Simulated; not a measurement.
Q: Charge is removed step by step from the 4p level of Yb3+, starting from [Xe] 4f13. Level of theory: scalar-relativistic Kohn-Sham, r2SCAN, spin-unpolarised, spherical densities, finite nucleus; meta-GGA in the generalised Kohn-Sham scheme; Fermi nuclear charge, rms radius 5.3108 fm (a radial shooting solver on a logarithmic mesh with Libxc functionals). At the starting occupation the eigenvalue is -378.78 eV. Estimate the energy to remove one whole electron from this level, the eigenvalue at the end, and how far E(n) bends from a straight line.

A: Delta-SCF 390.44 eV; final eigenvalue -403.47 eV; the deviation from the straight line is -3.088 eV at 0.5 electron removed, the largest on the grid computed. Slater's transition state (half an electron removed) gives 390.80 eV. Integrating minus the eigenvalue over the occupation (Janak's theorem) gives 390.91 eV. In this scalar-relativistic scheme the density is built from large components alone, so the theorem holds only approximately. The mean slope of the eigenvalue, de/dn, is 24.7 eV per electron.

Time and hardware: 9 timed runs behind this took 0.13 to 0.14 s of wall time each (median 0.14 s), on one thread (processor not recorded).
